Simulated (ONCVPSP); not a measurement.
## Pd (Z = 46): ONCV pseudisation with PBE, scalar-relativistic reference atom.

The input file (ONCVPSP 4.0.1):

```
# ATOM AND REFERENCE CONFIGURATION
# atsym  z   nc   nv     iexc    psfile
  Pd 46.00    8    1        4      upf
#
#   n    l    f
    1    0    2.00
    2    0    2.00
    2    1    6.00
    3    0    2.00
    3    1    6.00
    3    2   10.00
    4    0    2.00
    4    1    6.00
    4    2   10.00
#
# PSEUDOPOTENTIAL AND OPTIMIZATION
# lmax
    2
#
#   l,   rc,      ep,       ncon, nbas, qcut
    0    1.50    0.13    4    8    4.70
    1    1.50    0.10    4    8    5.60
    2    1.70    0.00    4    9    9.70
#
# LOCAL POTENTIAL
# lloc, lpopt,  rc(5),   dvloc0
    4    2    1.40    0.00
#
# VANDERBILT-KLEINMAN-BYLANDER PROJECTORs
# l, nproj, debl
    0    2    3.10
    1    2    3.40
    2    1    2.30
#
# MODEL CORE CHARGE
# icmod, fcfact, rcfact
    1    0.40    0.00
#
# LOG DERIVATIVE ANALYSIS
# epsh1, epsh2, depsh
   -2.00    5.00    0.02
#
# OUTPUT GRID
# rlmax, drl
    6.00    0.01
#
# TEST CONFIGURATIONS
# ncnf
    4
# nvcnf
#   n    l    f
    1
    4    2    9.00
#
    1
    4    2    8.00
#
    1
    4    2    7.00
#
    1
    4    2    9.50
#
```

Command:

```bash
oncvpsp.x < Pd.dat > Pd.out
```

Resulting log (shortened: citation, most of the input echo, consistency checks and plot data are left out):

```
ONCVPSP  (Optimized Norm-Conservinng Vanderbilt PSeudopotential)
scalar-relativistic version 4.0.1

#   n    l    f        energy (Ha)
    1    0    2.00    -8.8809807E+02
    2    0    2.00    -1.2966141E+02
    2    1    6.00    -1.1624568E+02
    3    0    2.00    -2.3374806E+01
    3    1    6.00    -1.8965080E+01
    3    2   10.00    -1.1962057E+01
    4    0    2.00    -3.1358850E+00
    4    1    6.00    -1.8815280E+00
    4    2   10.00    -1.4875187E-01

Reference configufation results
  iterations    33
  all-electron total energy (Ha)   -5.04589139D+03

Begin loop to  construct optimized pseudo wave functions
and semi-local pseudopoentials for all angular momenta

   Wellstate for l =  0  n =  5
     eigenvalue =   0.1300
     asymptotic potential =   0.6300
     half-point radius =  2.8522

   Wellstate for l =  0  n =  7
     eigenvalue =   3.2300
     asymptotic potential =   3.7300
     half-point radius =  3.4775

Calculating optimized projector #   1

 for l=   0

    Fraction of norm inside rc  0.085708
    Optimizing pswf for qcut=   4.70 a_B^-1,  ecut=  11.06 Ha

optimize: ERROR ps0norm > uunorm, code will stop
```

The run stopped because the continuity conditions at rc already need more norm inside rc than the all-electron wave has, so norm conservation cannot be met.

The run took about 0.48 s on one core of a shared server CPU.
